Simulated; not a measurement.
Reactions of `[NH2][Cd][F]`.

Computed with an electronic-structure code on PBE0-D4/def2-TZVP structures; ΔE is electronic, products minus reactants. CCSD(T)/CBS adds triple-zeta CCSD(T) − MP2 to the extrapolated MP2 energy (def2 sets, frozen cores). This one scheme is used for every species. DFT in def2-TZVPP. B3LYP here is the variant with VWN-RPA as its local correlation; programs differ in this. def2 core potentials past Kr. For Br, Cd, Sn outer-core shells are correlated without core-valence functions, which leaves a few kJ/mol of doubt a bond. Scalar relativity is left out up to krypton. One conformer a species, not always the lowest.

| reaction | CCSD(T)/CBS(def2) (eV) |
| --- | --- |
| `[NH2][Cd][F]` + `O[SiH3]` → `[NH2][Cd][O][SiH3]` + H–F | 0.06 |
| `[NH2][Cd][F]` + `CC` → `C[CH2][Cd][F]` + NH₃ | ? |
| `[NH2][Cd][F]` + `C=CCCCl` → `[NH2][Cd][Cl]` + `C=CCCF` | -0.63 |
| `[NH2][Cd][F]` + `[CH3][SnH]([F])[Br]` → `[F][Cd][Br]` + `[CH3][SnH]([NH2])[F]` | -0.41 |

(1) Fill in the missing values. (An estimate is asked.)

Largest T1 diagnostic: 0.016, for `[NH2][Cd][F]`.

Answers

(1) Computed: `[NH2][Cd][F]` + `CC` → `C[CH2][Cd][F]` + NH₃: +0.06 eV.

Wall-clock times of runs on species here: CCSD(T)/def2-TZVPP single point (13 runs), 0.25 s to 3.6 min each. They ran on 2 to 4 threads of various AMD EPYC, Arm Neoverse and Intel Xeon processors (where recorded), plus one NVIDIA H100 GPU for one of the runs. Some shared hosts and GPUs; development build.
